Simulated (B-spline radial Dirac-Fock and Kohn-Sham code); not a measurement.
## Energy-loss ionisation edge N2 (4p1/2) of Lr

System: atomic lawrencium in the configuration [Rn] 5f14 7s2 7p1. Calculated with a B-spline atomic structure program, using the first Born approximation with generalised oscillator strengths from a Dirac-Hartree-Slater potential (longitudinal and transverse terms; continuum final states only, so no white lines or fine structure). The edge is taken at 1957.1 eV (orbital energy of the model).

The run's input, task.json:

```json
{"items": [{
  "Z": 103,
  "q": 0,
  "cfg": [[1, 0, 2], [2, 0, 2], [2, 1, 6], [3, 0, 2], [3, 1, 6], [3, 2, 10], [4, 0, 2], [4, 1, 6], [4, 2, 10], [4, 3, 14], [5, 0, 2], [5, 1, 6], [5, 2, 10], [5, 3, 14], [6, 0, 2], [6, 1, 6], [7, 0, 2], [7, 1, 1]],
  "A": 266,
  "rrms": 5.9465,
  "do": "eels",
  "beams": [[60, 5], [60, 10], [60, 20], [60, 50], [80, 5], [80, 100], [100, 10], [100, 20], [100, 50], [120, 100], [200, 5], [200, 100], [300, 5], [300, 50]]
}]}
```

Launch: `python xray2_run.py task.json out`

Edge shape dσ/dE in barn per eV:

```tsv
E − edge (eV)	60 kV, 20 mrad	100 kV, 10 mrad	300 kV, 50 mrad
1	0.0588	0.0290	0.157
3	0.0601	0.0298	0.158
6	0.0621	0.0308	0.161
10	0.0643	0.0317	0.167
15	0.0655	0.0320	0.171
20	0.0657	0.0319	0.172
30	0.0650	0.0314	0.173
40	0.0645	0.0310	0.173
50	0.0639	0.0306	0.172
65	0.0630	0.0301	0.174
80	0.0620	0.0296	0.178
100	0.0608	0.0288	0.186
125	0.0593	0.0280	0.197
150	0.0578	0.0272	0.202
200	0.0546	0.0256	0.200
250	0.0515	0.0241	0.193
300	0.0486	0.0226	0.185
```

For the first setting the maximum lies 20 eV above the edge. The intensity 300 eV above the edge is 74 % of the maximum.
